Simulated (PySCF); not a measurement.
Work out the structure from these simulated measurements.

Formula: C3H11NOSi2.

| Item | Value |
| --- | --- |
| Polarisability | 103.9 au [CAM-B3LYP/def2-SVPD] |
| Triplet | lowest triplet excitation (Tamm–Dancoff): 2.89 eV [TDA CAM-B3LYP/def2-SVPD] |
| Rotational structure | rotational constants A, B, C: 1.842, 1.237, 1.155 GHz [GFN2-xTB] |
| 13C NMR | chemical shifts (computed TMS as zero) by class: 247.4 (1 C), 39.7 (1 C), 4.0 (1 C) ppm [GIAO PBE0/pcSseg-1] |
| 1H NMR | chemical shifts (computed TMS as zero) by class: 3.26 (3 H), 2.39 (3 H), 0.53 (3 H), 0.29 (2 H) ppm [GIAO PBE0/pcSseg-1] |
| UV, first state | lowest singlet excitation: 3.52 eV (352 nm, f = 0.006) [TDDFT CAM-B3LYP/def2-SVPD] |

The electronic properties come from PySCF, for the isolated species, density fitting. Levels stand in brackets. One conformer (not necessarily the lowest) at the GFN2-xTB geometry, without solvent, vibrations or thermal averaging. NMR classes are plain means over equivalent atoms (diastereotopic ones count apart unless rotation or inversion swaps them), as if these changed places fast.

Q: Give a SMILES that accounts for the data.

A: Numbering: `[CH3:1][C:2](=[O:3])[Si@:4]([CH3:5])([NH2:6])[SiH3:7]`. Its formula, C3H11NOSi2, gives 1 degree of unsaturation: 0 rings and 1 π bond in the structure found. 3 carbons fall into 3 classes; from least to most shielded: carbonyl carbon [C2] (247.4 ppm), methyl carbon next to a carbonyl [C1] (39.7 ppm), Si-methyl carbon [C5] (4.0 ppm). Hydrogen classes from least to most shielded: 3 H on an SiH3 silicon, Si7 (3.26 ppm), 3 H on a methyl carbon next to a carbonyl, C1 (2.39 ppm), 3 H on an Si-methyl carbon, C5 (0.53 ppm), 2 H on a silicon-bound nitrogen, N6 (0.29 ppm, a mean of values up to 0.8 ppm apart in this geometry). The optimised geometry has point group C1 and is an asymmetric top. Structure: `CC(=O)[Si@](C)(N)[SiH3]`. Computed isomers that give other values at the same levels: `C=C(C)[Si@H](N)O[SiH3]` (13C chemical shifts (computed TMS as zero) by class: 153.0 (1 C), 131.2 (1 C), 23.7 (1 C) ppm); `O[SiH2]N1CC[SiH2]C1` (13C chemical shifts (computed TMS as zero) by class: 49.2 (1 C), 31.1 (1 C), 13.6 (1 C) ppm); `[SiH3]O[SiH2]NC1CC1` (13C chemical shifts (computed TMS as zero) by class: 27.4 (1 C), 9.5 (2 C) ppm). The assignments are read from this structure; whether some other isomer fits the data as well wasn't checked. The mirror image fits equally.

The values belong to the conformer `[CH3:1][C:2](=[O:3])[Si@:4]([CH3:5])([NH2:6])[SiH3:7]`: C1–C2–Si4–C5 -33°, H–N6–Si4–C2 -171°, H–N6–Si4–C2 -31°.

Wall-clock times with 18 atoms in the input: PBE0/pcSseg-1 NMR shielding (4 runs), 32 to 61 s each; TDDFT CAM-B3LYP/def2-SVPD, 2 min. They ran on one thread of Arm Neoverse N1 or Arm Neoverse V1 (where recorded). Each time covers all that its run computed. Some hosts were shared with other jobs, which can slow a run.
